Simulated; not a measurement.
Mulliken charges of CF3NOSn, SMILES `O=C=[N][Sn]([F])([F])[F]` from ωB97M-V/def2-TZVPP (PBE0-D4/def2-TZVP geometry).

```json
{"atom": "O1", "x (Å)": "0.619", "y (Å)": "2.754", "z (Å)": "1.114", "charge (e)": "-0.188"}
{"atom": "C2", "x (Å)": "0.294", "y (Å)": "1.881", "z (Å)": "0.428", "charge (e)": "0.325"}
{"atom": "N3", "x (Å)": "-0.069", "y (Å)": "1.032", "z (Å)": "-0.356", "charge (e)": "-0.445"}
{"atom": "Sn4", "x (Å)": "-0.165", "y (Å)": "-0.927", "z (Å)": "-0.306", "charge (e)": "1.599"}
{"atom": "F5", "x (Å)": "-1.363", "y (Å)": "-1.543", "z (Å)": "1.009", "charge (e)": "-0.430"}
{"atom": "F6", "x (Å)": "1.512", "y (Å)": "-1.710", "z (Å)": "0.037", "charge (e)": "-0.430"}
{"atom": "F7", "x (Å)": "-0.766", "y (Å)": "-1.555", "z (Å)": "-1.970", "charge (e)": "-0.431"}
```

Q: By hand: the dipole of these point charges (1 e Å = 4.8032 D).

A: Σ q r = (0.012, 0.221, -0.002) e Å, of length 0.221 e Å = 1.06 D.

Q: How does the dipole of the full density compare? (An estimate is asked.)

A: Computed: (0.001, 0.157, -0.020) e Å, 0.76 D; the point charges give 1.39 times that, at 7° from its direction.

Point charges leave out the atoms' own dipoles, such as those of lone pairs, and Mulliken's split depends on the basis, so the two needn't agree.

Wall times of runs on this molecule (7 atoms): PBE0-D4/def2-TZVPP single point, 2.8 s; B97M-V/def2-TZVPP single point, 7.5 s; wB97M-V/def2-TZVPP single point, 10 s; PBE0-D4/def2-TZVP relaxation, 32 s; PBE0-D4/def2-TZVP vibrational analysis, 2.2 min. They ran on 4 threads of Arm Neoverse V2. The hosts were shared with other jobs. The program was a development build.
